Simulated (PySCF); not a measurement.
Species: B2H3, net charge -1, singlet state. SMILES: [BH-]B
Geometry from a B3LYP-D3(BJ)/def2-TZVP (unnamed code) optimisation:
```
B
H 1 1.2141
H 1 1.2141 2 116.07
B 1 1.5222 2 121.97 3 -180.00
H 4 1.1910 3 154.56 1 -180.00
```
Charge -1, spin multiplicity 1.

Dispersion corrections to the total energy (kcal/mol) from the dftd3 and dftd4 libraries through PySCF: D3(BJ) without and D4 with the three-body term, each with the damping fitted for the functional named.

```
functional  D3(BJ)     D4
----------  ------  -----
BHLYP        -1.65  -1.77
TPSSh          ___  -1.86
PBE0         -1.00  -1.26
revPBE       -3.13  -5.43
B3LYP          ___  -2.48
CAM-B3LYP    -0.88  -1.25
B2PLYP         ___  -1.05
```

Some entries are withheld; supply them.


- TPSSh, D3(BJ): -1.34
- B3LYP, D3(BJ): -2.10
- B2PLYP, D3(BJ): -0.96
